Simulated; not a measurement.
Input (CCSD(T)/aug-cc-pVDZ):

Input:
```yaml
crystal:
  periodic: [false, false, false]
  atoms:
    - {symbol: Ge, position_ang: [0.20970819, -0.16279412, 0.26906881]}
    - {symbol: O, position_ang: [0.90778365, 0.08363465, -1.24146200]}
    - {symbol: F, position_ang: [-1.55254792, 0.50448164, 0.14683270]}
basis:
  gaussian:
    orbitals: aug-cc-pVDZ
total_charge: -1
magnetization: {spin_polarized: false}
correlation: {method: ccsd_t, electrons: outside_noble_gas}
output: {forces: true}
```

Output:

```
Functional definition: HF
integrals: 0.08 GiB planned
838 factors; integrals over basis functions are off by at most 4.9e-4 eV
mean field: 0.29 GiB planned
mean field evaluation 1: about -61216.2933 eV, gradient 2.7e1 eV
mean field evaluation 2: about -61216.3505 eV, gradient 2.7e1 eV
mean field evaluation 4: about -61218.1436 eV, gradient 2.4e0 eV
mean field evaluation 8: about -61218.1747 eV, gradient 2.6e-1 eV
mean field evaluation 16: about -61216.2919 eV, gradient 2.7e1 eV
mean field -61218.17557034 eV, -2249.7264570404 hartree, gradient 1.6e-6 eV, S^2 0.000000; 0 other end points of the search recorded, 0 dependent functions left out
16 core orbitals not correlated
reference -61218.17557034 eV, -2249.7264570404 hartree; 9, 9 occupied and 57, 57 virtual orbitals, 838 factors
densities: 0.25 GiB planned
second order -14.32525960 eV of doubles, -0.00000000 eV of singles
coupled cluster: 0.19 GiB planned
cycle   1  -13.57073528 eV  change    7.5e-1 eV  update   1.6e-1
cycle   2  -14.09703281 eV  change   -5.3e-1 eV  update   7.4e-2
cycle   3  -14.24226479 eV  change   -1.5e-1 eV  update   3.2e-2
cycle   4  -14.24817290 eV  change   -5.9e-3 eV  update   1.2e-2
cycle   5  -14.23737518 eV  change    1.1e-2 eV  update   5.0e-3
cycle   6  -14.23880549 eV  change   -1.4e-3 eV  update   2.2e-3
cycle   7  -14.24008461 eV  change   -1.3e-3 eV  update   8.1e-4
cycle   8  -14.23962660 eV  change    4.6e-4 eV  update   3.2e-4
cycle   9  -14.23947939 eV  change    1.5e-4 eV  update   1.0e-4
cycle  10  -14.23958526 eV  change   -1.1e-4 eV  update   5.7e-5
cycle  11  -14.23951886 eV  change    6.6e-5 eV  update   2.6e-5
cycle  12  -14.23950794 eV  change    1.1e-5 eV  update   1.2e-5
cycle  13  -14.23952176 eV  change   -1.4e-5 eV  update   5.0e-6
perturbative correction -0.55449087 eV, -0.0203771637 hartree
the calculation of the forces begins
Total energy: -61232.96958297 eV, -2250.2701269767 hartree
Atom 0 at     0.209708    -0.162794     0.269069 Å, force    -0.407953    -0.153330     0.911191 eV/Å
Atom 1 at     0.907784     0.083635    -1.241462 Å, force     0.492471     0.136229    -0.950812 eV/Å
Atom 2 at    -1.552548     0.504482     0.146833 Å, force    -0.084518     0.017101     0.039621 eV/Å
Dipole moment:     0.019217    -0.191606     0.563953 e Å
```
